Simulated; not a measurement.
One change: `BOC(=C)[SiH3]` becomes `C=C([SiH3])SS`.

PBE0-D4/def2-TZVP geometries, multiplicity 1. Each molecule was computed in one conformer, which needn't be the lowest.

| property | `BOC(=C)[SiH3]` |
| --- | --- |
| HOMO energy (PBE/def2-TZVPP) / eV | -6.58 |
| HOMO–LUMO gap (B3LYP/def2-TZVPP) / eV | 6.23 |
| HOMO–LUMO gap (PBE/def2-TZVPP) / eV | 4.61 |
| LUMO energy (PBE0/def2-TZVPP) / eV | -0.96 |
| size of the dipole moment (PBE/def2-TZVPP) / D | 0.86 |
| HOMO energy (B3LYP/def2-TZVPP) / eV | -7.42 |

**Question.** Give the same properties after the change, and the shifts. (Estimate.)

**Answer.** Computed: 
```json
{"property": "HOMO energy (PBE/def2-TZVPP) / eV", "`C=C([SiH3])SS`": "-5.71", "shift": "0.87"}
{"property": "HOMO–LUMO gap (B3LYP/def2-TZVPP) / eV", "`C=C([SiH3])SS`": "5.43", "shift": "-0.80"}
{"property": "HOMO–LUMO gap (PBE/def2-TZVPP) / eV", "`C=C([SiH3])SS`": "3.79", "shift": "-0.82"}
{"property": "LUMO energy (PBE0/def2-TZVPP) / eV", "`C=C([SiH3])SS`": "-0.92", "shift": "0.04"}
{"property": "size of the dipole moment (PBE/def2-TZVPP) / D", "`C=C([SiH3])SS`": "1.03", "shift": "0.17"}
{"property": "HOMO energy (B3LYP/def2-TZVPP) / eV", "`C=C([SiH3])SS`": "-6.56", "shift": "0.86"}
```

Dipoles are sizes alone; their direction can turn.

B3LYP here is the variant with VWN-RPA as its local correlation; programs differ in this.

Positive LUMOs are unbound, so they and the gaps depend on the basis.

Wall times of runs on species here (11 to 12 atoms): PBE0-D4/def2-TZVPP single point (2 runs), 2.8 to 4.4 s each; PBE0-D4/def2-TZVP relaxation (2 runs), 23 to 36 s each. They ran on 4 threads of AMD EPYC 7B13 or Arm Neoverse V1. The hosts were shared, so the times are rough. The program was a development build.
